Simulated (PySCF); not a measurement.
H$_{3}$AlO$_{3}$, triplet, geometry from GFN2-xTB (such geometries of metal compounds can be far from the true shape) (a higher spin typed on purpose: for a closed-shell molecule this is an excited state), with bond 3-2 at 1.8 times its length.

The PySCF input:
```python
from pyscf import gto, scf, mcscf
import numpy

mol = gto.Mole()
mol.atom = '''
    Al   -0.242515    0.062946   -0.177578
    O    -1.174941   -1.389104    0.138479
    H    -1.710964   -2.914355    0.727294
    O     0.285672    1.619920   -0.789636
    H     0.785112    2.414942   -0.969100
    O     1.133367   -0.294173    0.829895
    H     1.887528   -0.489920    1.382120
'''
mol.basis = '6-31g'
mol.charge = 0
mol.spin = 2
mol.verbose = 3
mol.build()

mf = scf.ROHF(mol)
mf.kernel()
mc = mcscf.CASSCF(mf, 4, 2)
mc.kernel()
occ = numpy.linalg.eigvalsh(mc.fcisolver.make_rdm1(mc.ci, mc.ncas, mc.nelecas))[::-1]
ss = mc.fcisolver.spin_square(mc.ci, mc.ncas, mc.nelecas)[0]
print('natural occupations', occ.round(4), ' <S^2>', round(ss, 4))
```

Question: What does this run give for the SCF-reference Mulliken (on the basis functions themselves) charges in atom order, total energy, SCF-reference <S^2>, SCF-reference dipole moment, natural occupations of the active orbitals?

Answer: 
The SCF-reference Mulliken (on the basis functions themselves) charges in atom order comes out as Al1 1.90, O2 -0.55, H3 -0.03, O4 -1.11, H5 0.47, O6 -1.13, H7 0.45, the total energy comes out as -12737.6230 eV and the SCF-reference <S^2> is 2.000. The SCF-reference dipole moment comes out as 3.02 D. The natural occupations of the active orbitals is 1.00, 1.00, 0.00, 0.00.

These values belong to the state on which the SCF converged, which isn't shown to be the lowest. The CASSCF energy equals the ROHF energy: the two empty active orbitals took up no correlation here, and another choice of active orbitals may give a lower energy.
